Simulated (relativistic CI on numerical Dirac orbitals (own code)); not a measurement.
Radial Dirac CI calculation of Pa IV.

Command:

```sh
python run_levels.py task.json out
```

Input:

```
atom Pa  Z=91  charge=3  electrons=88
nucleus A=231  rms_radius_fm=5.6995
hamiltonian dirac-coulomb  breit=on  qed=on  c_scale=1
orbitals kli  potential=per-configuration
slater_scale 1
correlation none
mixing on
grid step=0.0125 r_max=64.9
scf mixing=2.5 start=green max_iterations=99 tolerance=2e-08 node_fill=0.05
configurations
  [Rn] 5f2
  [Rn] 5f 6d
end
```

Output:

```
SCF 1: [Rn] 5f2
 iter      energy (Ha)   residual   last orbital (Ha)
    1    -27216.061997   3.35e+00     -2.90245
    2    -25109.047177   3.07e+01     -0.49485
    3    -27194.517966   3.37e+00     -4.70274
    4    -27269.220676   1.22e+00     -2.74693
    5    -27271.734612   7.44e-01     -2.66942
    6    -27272.442883   5.06e-01     -2.38476
    7    -27272.418878   5.15e-01     -2.38825
    8    -27272.965947   1.03e-01     -1.87456
    9    -27272.974367   1.26e-02     -1.76819
   10    -27272.975957   2.51e-02     -1.78387
   11    -27272.974991   3.88e-02     -1.76860
   12    -27272.975878   3.27e-02     -1.76450
   13    -27272.974825   6.44e-04     -1.73719
   14    -27272.974840   7.52e-04     -1.73715
   15    -27272.974907   4.92e-04     -1.73789
   16    -27272.974946   5.48e-05     -1.73778
   17    -27272.974935   3.50e-05     -1.73782
   18    -27272.974934   5.20e-06     -1.73780
   19    -27272.974934   9.96e-06     -1.73780
   20    -27272.974934   6.22e-07     -1.73780
   21    -27272.974935   3.58e-07     -1.73780
   22    -27272.974934   2.75e-07     -1.73780
   23    -27272.974934   8.45e-08     -1.73780
   24    -27272.974934   2.30e-08     -1.73780
   25    -27272.974934   5.64e-08     -1.73780
   26    -27272.974934   1.90e-09     -1.73780
SCF 2: [Rn] 5f 6d
 iter      energy (Ha)   residual   last orbital (Ha)
    1    -27218.548172   3.26e+00     -1.65662
    2    -25122.163837   2.81e+01     -0.26372
      ... 15 steps not shown
   18    -27272.923117   2.99e-03     -0.97465
   19    -27272.922723   2.67e-04     -0.97523
   20    -27272.922850   3.41e-04     -0.97525
   21    -27272.922785   1.34e-05     -0.97518
   22    -27272.922779   2.91e-05     -0.97518
   23    -27272.922783   8.35e-06     -0.97518
   24    -27272.922782   9.24e-07     -0.97518
   25    -27272.922782   1.67e-07     -0.97518
   26    -27272.922782   9.55e-08     -0.97518
   27    -27272.922782   2.40e-07     -0.97518
   28    -27272.922782   1.83e-07     -0.97518
   29    -27272.922782   5.86e-09     -0.97518
orbital energies (Ha): 5p3/2 -7.7183  5d3/2 -4.5432  5d5/2 -4.2759  6s -2.6659  6p1/2 -2.0432  6p3/2 -1.7378  5f5/2 -1.0860  5f7/2 -1.0595
configuration averages (Ha): Dirac-Coulomb, Breit, QED
  5f2                         -27272.974934   36.091224   25.346185
  5f 6d                       -27272.922782   36.094686   25.346830
levels: no., configuration, term, J, E (cm-1), weight
   1 5f2                    3H   4                0.0  0.92
   2 5f2                    3H   5             4155.7  1.00
   3 5f2                    3F   2             5202.2  0.94
   4 5f2                    1G   4             7948.3  0.51
   5 5f2                    3F   3             8075.3  1.00
   6 5f2                    3H   6             8118.5  0.98
   7 5f 6d                  3H*  4            11878.0  0.60
   8 5f2                    3F   4            13087.8  0.57
   9 5f 6d                  3F*  2            13725.6  0.83
  10 5f 6d                  1G*  4            15979.7  0.48
  11 5f 6d                  3F*  3            17361.2  0.94
  12 5f 6d                  3H*  5            17798.1  1.00
  13 5f2                    1D   2            18227.8  0.75
  14 5f 6d                  3G*  3            19748.3  0.87
lowest total energy -27211.590570 Ha
end: converged
```

Against the reference input this run has: SCF mixing 2.5. The reference run ends at -27211.590570 Ha with Breit and QED terms. The iteration limit was 99 against 150. The change (SCF mixing 2.5) leaves the energy and the levels as they were.

With so few configurations and no correlation, terms lie too far apart (by 10 to 50 % or more near neutrality), their order can be wrong, and levels of other configurations are missing. Levels that differ in their count of f electrons can be misplaced by tens of thousands of cm⁻¹.
